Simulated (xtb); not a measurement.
Someone meant to run GFN2-xTB with ALPB(water) in xtb on C$_{3}$H$_{10}$N (SMILES C[NH+](C)C), charge +1, singlet, geometry from GFN2-xTB.

Input for xtb:
```
$ xtb mol.xyz --gfn 2 --chrg 1 --uhf 0 --alpb water --json

# file mol.xyz
14

N    -0.00145735   -0.00078979    0.34907080
C    -0.00683148    1.40360564   -0.09889597
C     1.21940542   -0.69518278   -0.09852509
C    -1.21129590   -0.70773025   -0.10870151
H    -0.00247043    1.44135056   -1.18709760
H     0.87339726    1.92496286    0.27271406
H    -0.89547623    1.91583180    0.26530846
H     1.25459564   -0.71020410   -1.18671739
H     1.22922597   -1.72074149    0.26595109
H     2.10574056   -0.18427709    0.27308679
H    -1.23721663   -0.72306702   -1.19714967
H    -2.10593863   -0.20601809    0.25545409
H    -1.21357974   -1.73335144    0.25572399
Hh    -0.00574458   -0.00311317    1.37596602
```

The log (banner, timings and long lists left out):

```
########################################################################
[ERROR] Program stopped due to fatal error
-2- reading geometry input 'mol.xyz' failed
-1- Error: Cannot map symbol to atomic number
  --> mol.xyz:16:1-2
   |
16 | Hh    -0.00574458   -0.00311317    1.37596602
   | ^^ unknown element
   |
########################################################################
```

**Question.** Find the mistake and give the fix.

**Answer.** The element symbol of atom 14 was typed as Hh. The program stops before any SCF cycle: `-1- Error: Cannot map symbol to atomic number`. Mend: type H.
```diff
-Hh    -0.00574458   -0.00311317    1.37596602
+H     -0.00574458    -0.00311317     1.37596602
```
The mended run converges to -14.11425 Eh.
